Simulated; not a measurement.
Basis-set extrapolation for `C/C=C/C(=O)OC` (PBE0-D4/def2-TZVP geometry, frozen core). Multiplicity 1, RHF reference.

|  | def2-TZVPP | def2-QZVPP |
| --- | --- | --- |
| HF | -343.860436 | -343.875937 |
| MP2 correlation | -1.280715 | -1.370412 |
| CCSD(T) correlation | -1.378163 | not run |

Energies in hartree. Use E(X) = E(∞) + A·exp(−7.88·√X) for Hartree–Fock and E(X) = E(∞) + B·X^(−2.97) for correlation, with X = 3 and 4, and add CCSD(T) minus MP2 of the smaller set to the MP2 limit.

Problem. What is the CCSD(T) energy at the basis-set limit?

Solution. HF limit: -343.875937 + (-0.015501) × 0.13774 = -343.87807. MP2 limit: -1.370412 + (-0.089697) × 0.74074 = -1.43685. Higher-order term: -1.378163 − (-1.280715) = -0.09745. Total: -345.41237 hartree, 456.2 kJ/mol below CCSD(T)/def2-TZVPP.

Wall time of a run on this molecule: PBE0-D4/def2-TZVP vibrational analysis, 4.3 min. It ran on one NVIDIA H100 GPU, with 2 threads of AMD EPYC 7R13. Shared host and GPU; development build.
